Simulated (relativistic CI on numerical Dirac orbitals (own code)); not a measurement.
One change at a time: Bh⁷⁺

Base calculation: Dirac-Coulomb-Breit CI, separate exchange-only KLI orbitals for each configuration, model QED, unscaled Slater integrals.

Configurations in the expansion (outside the closed core [Xe] 4f14 5d10): 5f14.6s2.6p6, 5f14.6s2.6p5.6d, 5f13.6s2.6p6.6d, 5f13.6s2.6p6.7s, 5f14.6s2.6p5.6f, 5f13.6s2.6p6.5g, 5f14.6s2.6p5.7s, 5f14.6s.6p6.6d, 5f13.6s2.6p6.7p, 5f14.6s2.6p5.7p, 5f13.6s2.6p6.6f, 5f13.6s2.6p6.7d, 5f14.6s.6p6.6f, 5f13.6s2.6p6.8s, 5f14.6s2.6p5.7d, 5f13.6s2.6p6.8p, 5f14.6s2.6p5.8s, 5f14.6p6.6d2, 5f14.6p5.6d3, 5f13.6p6.6d3, 5f13.6p6.6d2.7s, 5f14.6p5.6d2.6f, 5f13.6p6.5g.6d2, 5f14.6p5.6d2.7s. Double excitations out of closed p, d and f shells are left out; levels of such configurations are missing from the list, as are those of other unlisted configurations, and high levels can miss mixing partners. These lack a partner that the ground configuration has and come out too high: 5f13.6s2.6p6.7p, 5f14.6s2.6p5.7p, 5f13.6s2.6p6.6f, 5f13.6s2.6p6.7d, 5f13.6s2.6p6.8s.

Variants: (1) Breit term removed; (2) one mean potential for all configurations. Shifts of the energy above 5f14.6s2.6p6 1S_0, in cm⁻¹, for the lowest level and the first level of each name with at least 55 % of one term (blank where a level changes its place among those of its configuration and J or its character, or is not in the variant):

| Level | Base | Δ(1) | Δ(2) |
| --- | --- | --- | --- |
| 5f14.6s2.6p6 1S_0 | 0 | 0 | 0 |
| 5f14.6s2.6p5.6d 3P°_0 | 293137 | +679 | -1084 |
| 5f14.6s2.6p5.6d 3P°_1 | 301388 | +680 | -954 |
| 5f13.6s2.6p6.6d 3P°_2 | 304605 | -1401 | +2340 |
| 5f13.6s2.6p6.6d 3H°_6 | 335525 | -1498 | +4378 |
| 5f13.6s2.6p6.6d 3G°_5 | 346564 | -1498 | +4444 |
| 5f13.6s2.6p6.6d 3G°_3 | 358608 | -952 | +4632 |
| 5f13.6s2.6p6.6d 3P°_0 | 360322 | -547 | +4878 |
| 5f13.6s2.6p6.6d 3D°_1 | 368146 | -564 | +4967 |
| 5f14.6s2.6p5.7s 3P°_2 | 390296 | +649 | -1171 |
| 5f13.6s2.6p6.7s 3F°_4 | 402289 | -2035 | +7348 |
| 5f13.6s2.6p6.7s 3F°_2 | 434391 | -1044 | +8173 |
| 5f13.6s2.6p6.7p 3D_3 | 486941 | -2481 | +8184 |
| 5f13.6s2.6p6.7p 3G_3 | 519547 | -1482 | +9076 |

At this charge configurations can still be misplaced by up to about 7 % of their energy. Levels and lines within the n = 5 or 6 shells can be off by up to 10 % or somewhat more, and those that change n by about 2 %, since core polarisation is missing. Levels that differ in their count of f electrons can be misplaced by several ten thousand cm⁻¹, since the correlation energy of f electrons is missing or only estimated; rates across such gaps can be off by orders of magnitude.

Ionisation energy from the two ground configurations alone: base 129.614 eV; Breit term removed 129.396 eV. The NIST ASD value (theoretical) is 134 eV. The gap of more than 2 % comes from missing correlation, or from a tabulated value that is itself an estimate.

LS names give the leading component of a level, which can be under half, so a name can repeat, a term be missing and a line seem to break the LS rules.

Run times: 3 timed runs behind this took 2.4 to 8.1 s of wall time each, on one thread of Intel Xeon Platinum 8375C (Ice Lake). The hosts were shared with other jobs.
